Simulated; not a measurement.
`Cl[Si]1(Br)CC1` + `[CH3][SbH][OH]` → `C[Si]1(Cl)CC1` + `[OH][SbH][Br]`  (redistribution)

Calculated with an electronic-structure code (gas phase, PBE0-D4/def2-TZVP geometries, no zero-point term in ΔE). CBS: MP2 limit from def2 TZ/QZ plus the TZ coupled-cluster correction, frozen cores. Functionals use def2-TZVPP. B3LYP here is the variant with VWN-RPA as its local correlation; programs differ in this. Elements past krypton have def2 core potentials. For Br, Sb outer-core shells are correlated without core-valence functions, which leaves a few kJ/mol of doubt a bond. Scalar relativity is left out up to krypton. One conformer a species, not always the lowest.

`Cl[Si]1(Br)CC1`:

Z-matrix (Å, degrees):
```
Si
Br 1 2.195
C 1 1.816 2 120.8
Cl 1 2.033 2 111.1 3 149.5
C 1 1.816 2 120.8 3 -61.0
H 3 1.085 1 120.3 2 -1.0
H 3 1.086 1 119.9 2 147.4
H 5 1.086 1 120.0 2 -147.3
H 5 1.085 1 120.2 2 1.1
```

`[CH3][SbH][OH]`:

Cartesian coordinates in Å:
```
C 0.658 0.728 0.677
Sb 0.296 -0.450 -1.075
O -1.189 -1.445 -0.229
H 1.146 1.664 0.403
H 1.296 0.174 1.365
H -0.302 0.937 1.149
H -0.718 0.752 -1.771
H -1.188 -2.360 -0.520
```

`C[Si]1(Cl)CC1`:

Cartesian coordinates in Å:
```
C 1.325 0.172 1.325
Si -0.299 -0.147 0.496
Cl -1.733 -0.714 1.850
C -0.456 -0.776 -1.212
C -0.856 0.730 -1.007
H 1.685 -0.725 1.833
H 1.235 0.972 2.062
H 2.062 0.468 0.575
H 0.429 -0.954 -1.817
H -1.273 -1.441 -1.472
H -0.212 1.461 -1.487
H -1.909 0.954 -1.146
```

`[OH][SbH][Br]`:

Cartesian coordinates in Å:
```
O 0.668 -0.219 1.082
Sb -0.265 -0.669 -0.577
Br -0.255 1.594 -1.684
H 1.621 -0.307 0.988
H -1.770 -0.399 0.191
```

| level | ΔE (kcal/mol) | difference from CCSD(T)/CBS |
| --- | --- | --- |
| PBE-D4 | -9.2 | -2.3 |
| r2SCAN-D4 | -8.9 | -2.0 |
| PBE0-D4 | -8.7 | -1.8 |
| B3LYP-D4 | -9.6 | -2.7 |
| ωB97M-V | -8.2 | -1.3 |
| PBE | -9.5 | -2.6 |
| r2SCAN | -8.9 | -2.0 |
| PBE0 | -8.9 | -2.0 |
| B3LYP | -10.1 | -3.2 |
| MP2/def2-TZVPP | -5.2 | 1.7 |
| CCSD/def2-TZVPP | -6.1 | 0.8 |
| MP2/def2-QZVPP | -6.0 | 0.9 |
| SCS-MP2/def2-QZVPP | -6.5 | 0.4 |
| HF/CBS(def2) | -9.7 | -2.8 |
| MP2/CBS(def2) | -6.4 | 0.5 |
| CCSD/CBS(def2) | -7.2 | -0.3 |
| CCSD(T)/CBS | -6.9 | 0 |

Largest T1 diagnostic among the species: 0.013.

In def2-TZVPP, CCSD(T) changes the Hartree–Fock value by +3.5 kcal/mol (the triples alone add +0.3 kcal/mol) and MP2 changes it by +4.1 kcal/mol.

CCSD(T)/CBS has its own doubt, a few kJ/mol and more with outer-core shells, so smaller differences from it don't rank the levels.

Wall times of runs on species here (5 to 12 atoms): PBE-D4/def2-TZVPP single point (4 runs), 2.3 to 3.1 s each on 2 to 4 threads; B3LYP-D4/def2-TZVPP single point (4 runs), 3.4 to 6.5 s each on 2 to 4 threads; B97M-V/def2-TZVPP single point (2 runs), 7.5 to 9 s each on 2 threads; wB97M-V/def2-TZVPP single point (4 runs), 10 to 14 s each on 2 to 4 threads; PBE0-D4/def2-TZVP relaxation (4 runs), 18 to 32 s each on 2 to 4 threads; CCSD(T)/def2-TZVPP single point (4 runs), 75 s to 3.3 min each on 2 to 4 threads. They ran on Arm Neoverse V1 or Arm Neoverse V2. The hosts were shared, and the program was a development build.
